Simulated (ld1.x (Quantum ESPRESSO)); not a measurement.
**Configuration tests for Zr (Z = 40) (TM)**

Zr, norm-conserving Troullier–Martins (Kleinman–Bylander form), made with ld1.x (Quantum ESPRESSO) 7.5 (Wu–Cohen, fully relativistic). Core [Ar] 3d10, reference 4s2 4p6 4d2 5s1.5 5p0 (charge +0.5). Waves: 4s (bound): rc 1.90 bohr; 4p (bound): rc 2.00 bohr; 4d (bound): rc 2.90 bohr. Local part: all-electron potential smoothed inside 1.70 bohr (lloc = -1). Core correction: Bessel-smoothed model core inside 1.15 bohr.

Open shells are filled in proportion to 2j + 1 (rel_dist='average').

Occupied shells without a wave of their own: 5s. They enter only through the test configuration that unscreens the potential, and ld1.x also counts them in the model core charge.

Energies are relative to the spin-unpolarised reference configuration 4s2 4p6 4d2 5s1.5 5p0; without spin polarisation the order of configurations can differ from experiment.

ld1.x takes every shell without a wave as core, so the model core holds the 5s electrons as well and exchange and correlation see them twice. This cancels in the reference configuration, but the file is broken for other ones, and its errors say nothing about a proper core correction.

```tsv
valence configuration	charge	ΔE all-electron (eV)	error AE − PS (meV)
4s2 4p6 4d2 5s2 5p0	0	-2.903	+93
4s2 4p6 4d2 5s1 5p0	+1	4.280	-209
4s2 4p6 4d2 5s0 5p0	+2	17.148	-1156
4s2 4p6 4d2.5 5s1.5 5p0	0	-2.373	-14
4s1 4p6 4d2 5s2 5p0	+1	57.598	+156
4s2 4p6 4d2 5s1 5p1	0	0.195	-170
4s2 4p6 4d0 5s0 5p0	+4	73.898	-2191
```

Levels in the configuration 4s1 4p6 4d2 5s2 5p0:

| level | all-electron (eV) | pseudo (eV) |
| --- | --- | --- |
| 4s j=1/2 | -66.960 | -66.990 |
| 4p j=1/2 | -45.681 | -45.586 |
| 4p j=3/2 | -43.785 | -43.684 |
| 4d j=3/2 | -13.608 | -13.295 |
| 4d j=5/2 | -13.428 | -13.128 |
| 5s j=1/2 | -11.475 | -11.942 |

Note: ghost states, extra bound levels that the all-electron valence spectrum of the same l lacks: d5/2 at -534.8 eV, d3/2 at -100.2 eV. A true bound ghost makes a file unfit for plane-wave use. The potential misses its own reference levels by up to 0.3 eV.

The run behind this took 2.7 s on one thread (processor not recorded).
